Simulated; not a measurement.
input.yaml

```yaml
crystal:
  periodic: [false, false, false]
  atoms:
    - { symbol: Ga, position_ang: [0.0, 0.0, 0.0] }
    - { symbol: O, position_ang: [0.0, 0.0, 2.14] }
    - { symbol: H, position_ang: [-0.9095, -0.2814, 2.4771] }
    - { symbol: Cl, position_ang: [1.9398, 0.0, -1.12] }
    - { symbol: Cl, position_ang: [-1.9398, 0.0, -1.12] }
    - { symbol: O, position_ang: [0.4457, 1.9326, 0.659] }
    - { symbol: Al, position_ang: [1.7122, 2.3416, 1.8411] }
    - { symbol: H, position_ang: [2.6394, 1.223, 2.4092] }
    - { symbol: H, position_ang: [1.8948, 3.8185, 2.3091] }
    - { symbol: H, position_ang: [0.2813, 1.2198, 1.7667] }
basis:
  gaussian: { orbitals: def2-SVP }
hamiltonian:
  xc: pbe
  dispersion: d4
relax:
  f_tol: 0.15
  max_steps: 25
  restrain:
    - { distance: [0, 5], at: 1.79, k: 30.0 }
    - { distance: [9, 1], at: 1.01, k: 30.0 }
    - { distance: [0, 1], at: 2.99, k: 30.0 }
    - { distance: [9, 5], at: 2.21, k: 30.0 }
```

Launched with:

```bash
$ dft run input.yaml --threads 4 --pin off --max-ram 5120MiB --backend cpu --events-out ev --progress --plain --runs-dir out
```

Hardware: 4 threads of Intel(R) Xeon(R) 6975P-C (Granite Rapids), with other jobs on the host.

Q: Roughly how long does this run take, and how much memory?

A: 15 s, with a peak of 0.23 GiB, for 15 ionic steps.
